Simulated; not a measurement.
The numbers below are computed, except where a source is named.
Species: Au4+. Configuration: [Xe] 4f14 5d7. Code: a radial shooting solver on a logarithmic mesh with Libxc functionals. Model: scalar-relativistic Kohn-Sham, PBE, spin-unpolarised, spherical densities, point nucleus.

Radial electron density D(r) = 4 pi r^2 rho(r):

```
   r/bohr * D(r) (the largest magnitude, 146, reaches the edge; | marks zero)
 0.001564 |      *
 0.002103 |          *
 0.002849 |               *
 0.003831 |                     *
 0.005192 |                             *
 0.006981 |                                   *
 0.009461 |                                        *
  0.01272 |                                        *
  0.01724 |                                     *
  0.02318 |                                    *
  0.03141 |                                         *
  0.04223 |                                                   *
  0.05723 |                                                      *
  0.07695 |                                             *
   0.1043 |                                           *
   0.1402 |                                                   *
     0.19 |                                         *
   0.2555 |                           *
   0.3462 |                                *
   0.4692 |                           *
   0.6309 |             *
    0.855 |        *
     1.15 |     *
    1.558 |  *
    2.095 |*
    2.839 *
    3.817 *
    5.173 *
```

D(r) has 4 maxima, at r = 0.0112, 0.0520, 0.145, 0.375 bohr, and minima at 0.0217, 0.0932, 0.266 bohr, inside which lie 1.88, 11.03, 30.00 electrons.

Timing: the calculation behind this took 0.15 s (wall time) on one thread of Arm Neoverse V2. The host was shared with other jobs.
